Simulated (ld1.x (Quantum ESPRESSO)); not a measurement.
**PBE PAW dataset for Se, scalar-relativistic all-electron reference.**

```json
{
  "Element": "Se (Z = 34)",
  "Generator": "ld1.x (Quantum ESPRESSO) 7.5",
  "Type": "PAW",
  "Functional": "PBE",
  "Relativity": "scalar-relativistic",
  "Frozen core": "[Ne]",
  "Valence charge": "24",
  "Reference configuration": "3s2 3p6 3d10 4s2 4p4",
  "Partial waves": "3s (bound): rcut 0.85, rcutus 1.00 bohr; 4s (bound): rcut 0.85, rcutus 1.00 bohr; 3p (bound): rcut 0.80, rcutus 0.85 bohr; 4p (bound): rcut 0.80, rcutus 0.85 bohr; 3d (bound): rcut 1.10, rcutus 1.35 bohr; 3d channel at -2.6 Ry: rcut 1.10, rcutus 1.35 bohr",
  "Local potential": "all-electron potential smoothed inside 1.05 bohr (lloc = -1)",
  "Core correction": "Bessel-smoothed model core inside 0.45 bohr",
  "Augmentation charge": "PSQ, radius 0.75 bohr"
}
```

Calculated quality:

```json
{
  "Configuration tests": "test run stopped at test 3 of 7 (negative rho)",
  "Lowest eigenvalue of the overlap operator": "-0.06 (s channel); it is negative, so in a basis up to 400 Ry S is not positive definite and the file is unfit for use",
  "Density cutoff estimated by the generator": "759 Ry"
}
```

The ghost test of this file was not conclusive. Its overlap operator is not positive definite in a basis up to 400 Ry (lowest eigenvalue s -0.06), so the file is unfit for use: the generalised eigenproblem breaks down once the basis is large enough, and its test numbers describe a broken file.

Generation and tests took about 1.7 s on one core of a shared server CPU.
